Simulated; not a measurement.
A made-up structure of CH3NSSi, singlet:

| atom | x (Å) | y (Å) | z (Å) |
| --- | --- | --- | --- |
| S1 | -1.0972 | 0.6561 | -1.8944 |
| C2 | -0.2352 | -0.1183 | -0.6120 |
| N3 | 0.2269 | -1.3108 | -0.5426 |
| Si4 | 0.5759 | -0.4021 | 0.9484 |
| H5 | 1.5306 | -1.2405 | 1.5825 |
| H6 | -0.1919 | -0.7159 | 2.1698 |
| H7 | 1.9565 | 0.0599 | 1.1941 |

It is relaxed with PBE-D4/def2-SVP and then PBE0-D4/def2-TZVP. Atoms count as bonded within 1.22 times the sum of their covalent radii (H–H: 0.88 Å). The end point is not checked to be a true minimum.

Does its bonding change? (A judgement: the text doesn't fix the answer.)

Computed: Yes. Formed: none; broken: C2–Si4.

Where it ends: The first stage lowers the energy by 5.16 eV in 14 steps. It ends as CH₃NSSi ([SiH3][N][C][S]):
S1  (-1.227, 0.201, -2.480)
C2  (-0.473, -0.096, -1.138)
N3  (0.098, -0.322, -0.121)
Si4  (0.922, -0.647, 1.344)
H5  (1.512, -2.003, 1.261)
H6  (-0.052, -0.575, 2.457)
H7  (1.985, 0.369, 1.522)
(Å)

Labels in which every atom is bracketed show which atoms are joined, not bond orders.

For scale, one of the runs: PBE0-D4/def2-TZVP relaxation, 154 basis functions, launched by `dft run in.yaml --threads 2 --pin off --events-out ev --progress --plain --max-ram 4352MiB`. Hardware: 2 CPU threads of an AMD EPYC 9B45, shared host. Wall time about 6.5 s.
